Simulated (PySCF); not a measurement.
All values below come from PBE-D3(BJ)/def2-TZVP // PBE0-D3(BJ)/def2-TZVP in PySCF. Isolated molecules, 0 K electronic values unless said otherwise. One relaxed conformer stands for a flexible species; it need not be the lowest. Excitations are Tamm–Dancoff values on a coarser integration grid. The basis has no diffuse functions, so Rydberg states are missing or too high.

Reference species (SMILES): `B=C=BB` (neutral, multiplicity 1).

```yaml
S1 excitation (TDA): 2.33 eV
S1 oscillator strength: 0.000
```

Changed species: `B1(C=B1)B`.

Task: What does the change do to the S1 excitation (TDA) and S1 oscillator strength?

Result: the S1 excitation (TDA) increases by 0.72 eV, to 3.05 eV; the S1 oscillator strength stays essentially unchanged.
